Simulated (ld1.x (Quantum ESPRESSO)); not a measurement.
# Cm: TM pseudisation with PBE, scalar-relativistic reference atom.

curium, norm-conserving Troullier–Martins (Kleinman–Bylander form), made with ld1.x (Quantum ESPRESSO) 7.5 (PBE, scalar-relativistic). Core [Xe] 4f14 5d10, reference 5f7 6s2 6p6 6d1 7s1.75 7p0 (charge +0.25). Waves: 6s (bound): rc 2.10 bohr; 6p (bound): rc 2.00 bohr; 5f (bound): rc 1.65 bohr; 6d (bound): rc 2.20 bohr. Local part: the d channel. Core correction: Bessel-smoothed model core inside 0.75 bohr.

Occupied shells without a wave of their own: 7s. They enter only through the test configuration that unscreens the potential, and ld1.x also counts them in the model core charge.

Task: Does the generator finish with these settings?

Result: Yes, a potential is produced.

Task: Estimate the cutoffs (Ry, on a coarse ladder) from which the occupation-weighted sum of valence levels, in a spherical-Bessel basis at the reference potential, stays within 10 and 1 mRy of its value at 400 Ry.

Result: 110 Ry and 140 Ry.

Task: What does a ghost test show?

Result: No extra level below or beside the all-electron valence levels (s, p, f, d tested).

Task: Which valence shell sets the plane-wave cutoff?

Result: 5f: its level needs 110 Ry to come within 1 mRy, against 45 Ry for 6p.

Task: Tests: 5f7 6s2 6p6 6d1 7s2 7p0; 5f7 6s2 6p6 6d1 7s1 7p0; 5f7 6s2 6p6 6d1 7s0 7p0; 5f6 6s2 6p6 6d0 7s0 7p0; 5f8 6s2 6p6 6d1 7s0 7p0; 5f7 6s2 6p6 6d2 7s0 7p0; 5f7 6s2 6p6 6d0 7s2 7p1. Which has the largest error in its energy relative to the reference configuration, and how large is it?

Result: 5f6 6s2 6p6 6d0 7s0 7p0, with -3792 meV (all-electron minus pseudo) on +75.77 eV.

ld1.x takes every shell without a wave as core, so the model core holds the 7s electrons as well and exchange and correlation see them twice. This cancels in the reference configuration, but the file is broken for other ones, and its errors say nothing about a proper core correction.

The calculation behind this took 2.1 s of wall time on one thread (processor not recorded).
